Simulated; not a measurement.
Consider the hydrogenolysis of a Zn–C bond: `C#[C][ZnH]` + H₂ → `[ZnH2]` + `C#C`.

Gas-phase electronic energies from the program, PBE0-D4/def2-TZVP geometries. CCSD(T)/CBS adds triple-zeta CCSD(T) − MP2 to the extrapolated MP2 energy (def2 sets, frozen cores). This one scheme is used for every species. Functionals use def2-TZVPP. Scalar relativity is left out up to krypton.

`C#[C][ZnH]`:

Cartesian coordinates in Å:
```
C -1.379 -0.739 -0.153
C -0.317 -0.169 -0.038
Zn 1.334 0.715 0.147
H -2.314 -1.241 -0.254
H 2.675 1.433 0.299
```

H₂:

Cartesian coordinates in Å:
```
H 0.234 0.214 0.197
H -0.234 -0.214 -0.197
```

`[ZnH2]`:

```xyz
3

Zn    0.000    0.000    0.000
H    -0.097    0.838    1.294
H     0.097   -0.838   -1.294
```

`C#C`:

Cartesian coordinates in Å:
```
C -0.162 0.422 -0.392
C 0.162 -0.422 0.392
H -0.450 1.173 -1.090
H 0.450 -1.173 1.090
```

```
             level  ΔE (eV)
          PBE-QIDH     0.37
SCS-MP2/def2-QZVPP     0.40
```

What does CCSD(T)/CBS give? (Estimate.)

Computed: +0.36 eV. The listed levels differ from it by 0.01, 0.04 eV.

Largest T1 diagnostic among the species: 0.016.

The D4 term adds +0.04 eV with B3LYP and +0.02 eV with PBE0; it sums over pairs of atoms, weighted by their polarisabilities, and B3LYP, whose exchange is more repulsive, gets the larger term. From r2SCAN to r2SCAN0 (25 % exact exchange), in def2-TZVPP and without D4, ΔE moves by −0.03 eV. Leaving LDA and LC-ωPBE aside and taking each functional with its dispersion term where it has one, the values, not all of them listed here, spread over 0.15 eV, from B97M-V to r2SCAN-D4.

B3LYP here is the variant with VWN-RPA as its local correlation; programs differ in this.

Wall times of runs on species here (2 to 5 atoms): PBE0-D4/def2-TZVPP single point (4 runs), 0.05 to 1.4 s each; CCSD(T)/def2-TZVPP single point (2 runs), 0.1 to 1.1 s each; B97M-V/def2-TZVPP single point (4 runs), 0.15 to 3.6 s each; LC-wPBE/def2-TZVPP single point (2 runs), 1.6 to 2.4 s each; CCSD(T)/def2-QZVPP single point (2 runs), 0.15 to 10 s each; PBE0-D4/def2-TZVP vibrational analysis (3 runs), 0.15 to 9 s each. They ran on 2 threads of Intel Xeon Platinum 8488C (where recorded). Some hosts were shared with other jobs. The program was a development build.
